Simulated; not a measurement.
Results of a calculation; reference values are marked as such.
Pa71+, configuration [Ar] 3d2.

Code: a radial shooting solver on a logarithmic mesh with Libxc functionals. Model: non-relativistic Kohn-Sham, LB94 model potential, spin-polarised, spherical densities, point nucleus; open shells are filled with parallel spins first (spin-orbit coupling, left out, can overturn this in heavy ions); relativity is left out, which matters for an element this heavy.

Energy parts (hartree):
| part | energy |
|---|---|
| kinetic | 19309.7102 |
| electron-nucleus | -40395.2413 |
| Hartree | 2001.4289 |
(The LB94 potential has no energy functional, so no total or exchange-correlation energy is given.)

Orbitals (lengths in bohr, moments of r in powers of bohr):
orbital,occ.,eigenvalue (hartree),<1/r>
1s down,1,-3825.699,90.49
1s up,1,-3825.678,90.49
2s up,1,-829.2508,21.63
2s down,1,-829.1855,21.64
2p down,3,-810.7829,21.64
2p up,3,-810.7759,21.64
3s up,1,-334.8211,9.023
3s down,1,-334.2066,9.010
3p up,3,-327.1320,8.996
3p down,3,-326.4670,8.986
3d up,2,-314.7454,8.920
3d down,0,-314.1111,8.924

The highest occupied level is 3d up at -8564.7 eV. Spin moment in Bohr magnetons: 2. The spin density at the nucleus is 2.29 e/bohr^3 (1s 2.38, 2s -24.34, 3s 24.25). Summed over all electrons, <r^2> = 0.3011 bohr^2, which gives a Langevin (diamagnetic) susceptibility term of -0.238 x 10^-6 cm^3/mol.

Timing: the run behind this took 0.1 s (wall time) on one thread (processor not recorded).
